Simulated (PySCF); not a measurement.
Input for PySCF:
```python
from pyscf import gto, scf, mcscf
import numpy

mol = gto.Mole()
mol.atom = '''
    N     0.89293139   -0.77136616   -0.06179665
    C    -0.27418293   -0.22032537    0.05089833
    O    -0.64186298    0.97192023    0.01527281
    H     1.60507409   -0.04206555   -0.20496197
    H    -1.07559246   -1.01178095    0.20996608
'''
mol.basis = 'def2-svp'
mol.charge = -1
mol.verbose = 4
mol.build()

mf = scf.RHF(mol)
mf.kernel()
mc = mcscf.CASSCF(mf, 3, 2)
mc.fix_spin_(ss=0.0)
mc = mc.state_average_([0.5, 0.5])
mc.kernel()
```

Problem. Estimate the SCF-reference Mulliken (on the basis functions themselves) charges in atom order that SA2-CASSCF(2,3)/def2-SVP run with PySCF returns for this input.

Solution. N1 -0.55, C2 0.29, O3 -0.65, H4 0.02, H5 -0.12

Problem. What is the computed SCF-reference HOMO-LUMO gap (SA2-CASSCF(2,3)/def2-SVP)?

Solution. 14.31 eV. This is the Hartree–Fock gap in a basis without diffuse functions. The anion's LUMO is unbound (its energy is positive), so its height, and with it the gap, is largely set by the small basis and would fall with diffuse functions.

Problem. Estimate the SCF-reference HOMO energy that SA2-CASSCF(2,3)/def2-SVP returns for this input.

Solution. -3.01 eV

Problem. What is the computed number of basis functions (SA2-CASSCF(2,3)/def2-SVP)?

Solution. 52
